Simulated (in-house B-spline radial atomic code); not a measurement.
Ionisation energies along the 16-electron series, configuration [Ne] 3s2 3p4, as differences of self-consistent energies. NIST's values go from ground level to ground level; the uncertainty of those that are theory runs from under 0.1 % in few-electron ions to several per cent in heavy many-electron ones. Computed with an all-electron radial atomic-structure program (B-spline basis): non-relativistic Hartree-Fock, average of the configuration, point nuclei.

This level leaves out relativity, spin-orbit splitting included, which matters for heavy ions.

```csv
ion,configuration after,ionisation energy (eV),IE/(q+1)² (eV),-ε less Coulomb ΔSCF (eV),tabulated value (eV),tabulated kind,computed minus tabulated (eV)
Re59+,[Ne] 3s2 3p3,6076.1,1.6878,0.75747,6176,tabulated theory,-100
Os60+,[Ne] 3s2 3p3,6269.8,1.685,0.7578,6376,tabulated theory,-106
Ir61+,[Ne] 3s2 3p3,6466.5,1.6822,0.75812,6580,tabulated theory,-114
Pt62+,[Ne] 3s2 3p3,6666.2,1.6796,0.75844,6787,tabulated theory,-121
Au63+,[Ne] 3s2 3p3,6869.0,1.677,0.75875,6997,tabulated theory,-128
Hg64+,[Ne] 3s2 3p3,7074.8,1.6745,0.75905,7211,tabulated theory,-136
Tl65+,[Ne] 3s2 3p3,?,?,?,?,tabulated theory,?
Pb66+,[Ne] 3s2 3p3,7495.4,1.6697,0.75963,7650,tabulated theory,-155
Bi67+,[Ne] 3s2 3p3,7710.3,1.6674,0.75991,7870,tabulated theory,-160
Po68+,[Ne] 3s2 3p3,7928.2,1.6652,0.76018,8100,tabulated theory,-172
At69+,[Ne] 3s2 3p3,8149.1,1.6631,0.76045,8330,tabulated theory,-181
Rn70+,[Ne] 3s2 3p3,?,?,?,?,tabulated theory,?
Fr71+,[Ne] 3s2 3p3,8600.0,1.6589,0.76097,8800,tabulated theory,-200
Ra72+,[Ne] 3s2 3p3,8829.9,1.657,0.76123,9040,tabulated theory,-210
Ac73+,[Ne] 3s2 3p3,9062.9,1.655,0.76147,9290,tabulated theory,-227
Th74+,[Ne] 3s2 3p3,9299.0,1.6531,0.76172,9540,tabulated theory,-241
Pa75+,[Ne] 3s2 3p3,?,?,?,?,tabulated theory,?
U76+,[Ne] 3s2 3p3,9780.1,1.6495,0.76219,10040,tabulated theory,-260
```

Q: Fill in the row of Tl65+.

A: ionisation energy (eV): 7283.6; IE/(q+1)² (eV): 1.6721; -ε less Coulomb ΔSCF (eV): 0.75934; tabulated value (eV): 7430; computed minus tabulated (eV): -146.

Q: Fill in the row of Rn70+.

A: ionisation energy (eV): 8373.0; IE/(q+1)² (eV): 1.661; -ε less Coulomb ΔSCF (eV): 0.76072; tabulated value (eV): 8570; computed minus tabulated (eV): -197.

Q: Fill in the row of Pa75+.

A: ionisation energy (eV): 9538.0; IE/(q+1)² (eV): 1.6513; -ε less Coulomb ΔSCF (eV): 0.76195; tabulated value (eV): 9790; computed minus tabulated (eV): -252.

Run times: 36 timed runs behind this took 0.02 to 0.09 s of wall time each (median 0.04 s), on one thread (processor not recorded).
